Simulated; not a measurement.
Q: Rn XXV, configuration [Kr] 4d10 4f14 5s2. All-electron calculation, Dirac Kohn-Sham, PBE, spin-unpolarised, spherical densities, finite nucleus; Fermi nuclear charge, rms radius 5.6915 fm. Program: a radial shooting solver on a logarithmic mesh with Libxc functionals.

Spin-orbit splittings of the eigenvalues, e(l+1/2) - e(l-1/2), with zeta = 2 splitting/(2l+1) and mean radii in bohr:

shell  occ.  splitting (eV)  zeta (eV)  <r> j=l-1/2  <r> j=l+1/2
2p        6            2753       1835      0.05101      0.06043
3p        6           624.0      416.0       0.1530       0.1701
3d       10           130.9      52.38       0.1472       0.1523
4p        6               ?          ?       0.3536       0.3874
4d       10           30.16      12.06       0.3860       0.3962
4f       14           7.582      2.166       0.3879       0.3927
5p        0           46.02      30.68       0.7221       0.7735

Estimate the 4p splitting.

A: 159.4 eV (zeta = 106.2 eV).

Time and hardware: the calculation behind this took 0.14 s (wall time) on one thread (processor not recorded).
